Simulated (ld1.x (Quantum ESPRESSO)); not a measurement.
**Logarithmic derivatives: Ag, ultrasoft**

silver (Ag), ultrasoft, made with ld1.x (Quantum ESPRESSO) 7.5 (PBE, fully relativistic). Core [Kr], reference 4d10 5s0 5p1. Waves: 5s (bound, empty): rcut 2.25, rcutus 2.75 bohr; 5s channel at 3.45 Ry: rcut 2.25, rcutus 2.75 bohr; 5p (bound): rcut 2.95, rcutus 3.80 bohr; 5p channel at 0.45 Ry: rcut 2.95, rcutus 3.80 bohr; 4d (bound): rcut 1.40, rcutus 1.70 bohr; 4d channel at -0.4 Ry: rcut 1.40, rcutus 1.70 bohr. Local part: all-electron potential smoothed inside 1.60 bohr (lloc = -2). Core correction: Bessel-smoothed model core, default radius (core density twice the valence density). Augmentation charge: built from norm-conserving waves at rcut, not smoothed further.

Open shells are filled in proportion to 2j + 1 (rel_dist='average').

The phase is arctan(r·u′/u) with u = r·R(r), unwrapped; energies in Ry, scanned from -3 to 5 Ry. A pole is an energy at which the radial function vanishes at the test radius. The pseudo phase is shifted by a multiple of π to meet the all-electron one at the reference energy, and phase errors are pseudo minus all-electron; the curves can meet again beyond the range given. Levels narrower than the energy grid can be missing from the lists of poles.

Task: For each channel, where are the poles, and over which energies does the pseudopotential scatter like the atom?

Result:

```csv
channel,radius (bohr),reference energy (Ry),"poles, all-electron","poles, pseudo",unbroken range about the reference energy with phases within 0.05 rad,phase error 1 Ry above the reference energy (rad)
s,4.08,-0.42,"-0.14, 2.77","-0.14, 3.33",below 0.6,+0.053
p1/2,4.08,-0.13,"0.43, 3.46","0.43, 2.78, 4.60",below 1.5,-0.000
p3/2,4.08,-0.12,"0.49, 3.57","0.49, 2.71, 4.56",below 1.5,-0.000
d3/2,4.08,-0.72,"-0.70, 1.59, 4.96","-0.70, 1.59",below 3.0,-0.000
d5/2,4.08,-0.68,"-0.66, 1.60, 4.99","-0.66, 1.60",below 3.0,-0.000
```

The ghost test of this file was not conclusive. Its overlap operator is not positive definite in a basis up to 400 Ry (lowest eigenvalue s -0.68), so the file is unfit for use: the generalised eigenproblem breaks down once the basis is large enough, and its test numbers describe a broken file.

Phases in the d3/2 channel:

```
E (Ry)  all-electron  pseudo
 -3.00         1.431   1.431
 -2.76         1.425   1.425
 -2.52         1.418   1.418
 -2.28         1.410   1.410
 -2.04         1.401   1.401
 -1.80         1.391   1.391
 -1.56         1.377   1.377
 -1.32         1.360   1.360
 -1.08         1.335   1.335
 -0.84         1.271   1.271
 -0.60        -1.793  -1.793
 -0.36        -1.873  -1.873
 -0.12        -1.959  -1.959
  0.12        -2.116  -2.116
  0.36        -2.535  -2.535
  0.60        -3.640  -3.640
  0.84        -4.308  -4.308
  1.08        -4.531  -4.531
  1.32        -4.638  -4.638
  1.56        -4.706  -4.706
  1.80        -4.760  -4.760
  2.04        -4.812  -4.811
  2.28        -4.873  -4.871
  2.52        -4.964  -4.961
  2.76        -5.153  -5.141
  3.00        -5.798  -5.735
  3.24        -7.109  -7.055
  3.48        -7.519  -7.501
  3.72        -7.658  -7.648
  3.96        -7.728  -7.721
  4.20        -7.772  -7.766
  4.44        -7.804  -7.798
  4.68        -7.829  -7.824
  4.92        -7.851  -7.845
```

Run time: the calculation behind this took 2 s on one thread (processor not recorded).
